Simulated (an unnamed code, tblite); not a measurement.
Spin states of RuCp(CO)2(CN) (C₈H₅NO₂Ru), formally d⁶, each relaxed with r2SCAN-D4/def2-SVP in the unnamed code. Electronic energies in the gas phase.

In the def2 sets Ru takes a core potential; there is no spin–orbit coupling. The xTB rows come from tblite. LC-ωPBE has ω = 0.4 bohr⁻¹.

Singlet geometry:

Cartesian coordinates in Å:
```
Ru -0.398 -0.279 -0.420
C 0.431 1.614 0.517
C 1.532 0.759 0.214
C 1.395 -0.444 0.966
C 0.200 -0.327 1.764
C -0.391 0.937 1.488
H 0.259 2.608 0.104
H 2.313 0.965 -0.518
H 2.083 -1.289 0.953
H -0.176 -1.071 2.466
H -1.301 1.332 1.940
C -2.044 0.290 -1.083
O -3.063 0.671 -1.461
C -0.873 -2.071 -0.622
O -1.147 -3.186 -0.709
C 0.335 -0.277 -2.273
N 0.846 -0.229 -3.325
```

Triplet geometry:

Cartesian coordinates in Å:
```
Ru 0.079 -0.436 0.511
C 1.358 0.817 -0.992
C 0.501 1.708 -0.274
C -0.845 1.432 -0.666
C -0.822 0.345 -1.588
C 0.530 -0.062 -1.759
H 2.444 0.767 -0.913
H 0.821 2.487 0.418
H -1.733 1.946 -0.300
H -1.694 -0.129 -2.039
H 0.882 -0.864 -2.409
C 0.602 -2.213 0.679
O 0.954 -3.307 0.753
C -1.844 -1.061 0.934
O -2.453 -1.605 1.755
C 0.470 -0.059 2.392
N 0.749 0.233 3.500
```

Run but left out: HF/STO-3G, MP2/def2-SVP (triplet: ⟨S²⟩ 2.20 to 2.35, where a pure state has 2.00).

Only these spin states were relaxed. A quintet, which d6 allows, wasn't run and may lie lower.

(1) Estimate which spin state lies lowest at each of these levels, and by how much: GFN1-xTB; GFN2-xTB; HF/def2-SVP; HF/def2-TZVP; PBE-D4/def2-TZVP; r2SCAN-D4/def2-TZVP; PBE0-D4/def2-TZVP; LC-ωPBE/def2-TZVP.

## Answers

(1) 
```csv
level,triplet − singlet (kJ/mol),lowest of these,remarks
GFN1-xTB,216.8,singlet,–
GFN2-xTB,230.4,singlet,–
HF/def2-SVP,182.5,singlet,"spin-contaminated (⟨S²⟩ 2.20) (triplet), test for broken spin undecided (singlet)"
HF/def2-TZVP,183.5,singlet,spin-contaminated (⟨S²⟩ 2.20) (triplet)
PBE-D4/def2-TZVP,239.9,singlet,–
r2SCAN-D4/def2-TZVP,235.8,singlet,–
PBE0-D4/def2-TZVP,248.7,singlet,–
LC-ωPBE/def2-TZVP,262.6,singlet,–
```

Change of the triplet − singlet gap on mixing in exact exchange, in kJ/mol: PBE to PBE0 (25 % exact exchange) 8.8. The xTB methods have no spin-polarisation term.

Cost (inputs of 17 atoms): wall time on Intel Xeon at 2.6 GHz. For example: PBE-D4/def2-TZVP single point in the unnamed code (2 runs), 12 to 15 s each on 4 threads; LC-wPBE/def2-TZVP single point in the unnamed code (2 runs), 12 to 34 s each on 4 threads; r2SCAN-D4/def2-SVP relaxation in the unnamed code (2 runs), 27 s to 2.2 min each on 4 threads. Each time covers all that its run computed. The hosts were shared, and the unnamed code was a development build.
